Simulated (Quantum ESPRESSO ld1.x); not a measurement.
The numbers below are computed, except where a source is named.
All-electron atom: Cm III in [Rn] 5f8. Code: ld1.x of Quantum ESPRESSO 7.5. Model: scalar-relativistic Kohn-Sham, relativistic LDA (MacDonald-Vosko exchange, VWN5 correlation), spin-unpolarised, spherical densities, point nucleus.

Radial electron density D(r) = 4 pi r^2 rho(r):

r (bohr),D(r) (e/bohr)
0.001091,30.81
0.001456,43.25
0.001957,59.77
0.002631,79.86
0.003537,102.0
0.004718,122.2
0.006343,136.7
0.008528,139.7
0.01137,131.8
0.01529,122.7
0.02056,130.4
0.02742,160.5
0.03687,189.0
0.04957,178.9
0.06665,152.3
0.08889,167.2
0.1195,183.2
0.1607,135.7
0.2143,119.6
0.2881,134.5
0.3874,84.11
0.5167,47.85
0.6946,42.44
0.9339,27.09
1.256,15.77
1.675,9.073
2.252,3.353
3.027,0.6661
4.038,0.07142
5.428,0.003708

D(r) has 4 maxima, at r = 0.00787, 0.0399, 0.112, 0.272 bohr, and minima at 0.0162, 0.0705, 0.196 bohr, inside which lie 1.83, 10.79, 30.21 electrons.

The calculation behind this needed 0.89 s of wall time on one thread (processor not recorded).
